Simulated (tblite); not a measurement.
Run record: tight-binding relaxation, `C[C@H]1[SiH2][Si@H](B(O)O)[SiH2]1`.

Computed with GFN2-xTB geometry optimisation, gas phase (tblite 0.8.0). Start geometry: from a force field or distance geometry. The command runs a driver script over a list of jobs; the input below is this job's line of settings and its coordinates in Å.

Command:
```bash
OMP_NUM_THREADS=1 python probes_run.py task.json out
```

Input:
```
{"job": {"kind": "relax", "xc": "GFN2-xTB", "basis": "xTB"}, "charge": 0, "multiplicity": 1}
C     -2.800000    -0.121500    -0.277400
C     -1.358900     0.159600    -0.652200
Si    -0.526800     1.341600     0.575300
Si     0.924000    -0.231200     1.079200
B      2.702600     0.148000     0.426800
O      3.049200     1.509200     0.017800
O      3.690800    -0.917900     0.306700
Si    -0.262600    -1.364200    -0.391800
H     -3.396400     0.812800    -0.366700
H     -3.239300    -0.874600    -0.966100
H     -2.896500    -0.500200     0.763100
H     -1.270000     0.531300    -1.680300
H     -1.417400     1.681200     1.714500
H      0.098800     2.480200    -0.118800
H      0.817300    -0.742200     2.463800
H      2.810000     1.560000    -0.926700
H      3.561000    -1.285600    -0.596700
H      0.506800    -1.694700    -1.602200
H     -1.002600    -2.482600     0.224300
```

Output:
```
step      E/eV     max force
  0    -663.51243    3.574
  1    -663.96634    1.488
  2    -664.12427    0.697
  3    -664.19689    0.714
  4    -664.32472    0.892
  5    -664.43277    0.993
  6    -664.52932    1.096
  7    -664.65072    1.178
  8    -664.76714    0.875
  9    -664.85895    1.018
... (136 lines left out)
146    -665.63642    0.015
147    -665.63646    0.017
148    -665.63650    0.019
149    -665.63655    0.018
150    -665.63660    0.018
151    -665.63665    0.016
152    -665.63670    0.019
153    -665.63676    0.020
154    -665.63682    0.018
155    -665.63686    0.009
```

«max force» is the largest atomic force in eV/Å.

From which step on does the largest force stay under 0.1 eV/Å, and how much energy is left to gain from there?

From step 106 (0.073 eV/Å), 9.8 meV above the end.

Main results: energy lowered by 49.0 kcal/mol over 155 steps; largest atomic force 0.009 eV/Å at the end.

Where do the atoms end?

0.790 Å rms from the input after alignment:
```
atom  x, y, z in Å
C1    -3.0375   -0.0635   -0.1767
C2    -1.5798    0.1772   -0.5548
Si3   -0.6067    1.3187    0.6742
Si4    1.0624   -0.3336    0.7952
B5     2.8798    0.0468    0.2028
O6     3.0473    0.6075   -1.0212
O7     3.9133   -0.2472    1.0261
Si8   -0.4827   -1.4215   -0.6038
H9    -3.5963    0.8716   -0.1603
H10   -3.5218   -0.7329   -0.8869
H11   -3.1068   -0.5143    0.8113
H12   -1.5821    0.6406   -1.5468
H13   -1.4317    1.6009    1.8577
H14   -0.3642    2.6496    0.0903
H15    1.0684   -0.9632    2.1378
H16    3.9403    0.8029   -1.3161
H17    4.8058   -0.0488    0.7299
H18   -0.1775   -1.8162   -1.9901
H19   -1.2401   -2.5652   -0.0761
```

On Arm Neoverse N1, one thread, shared host, this took 2.8 s wall.
Labels such as C1 count atoms from 1, the log's own numbers from 0.
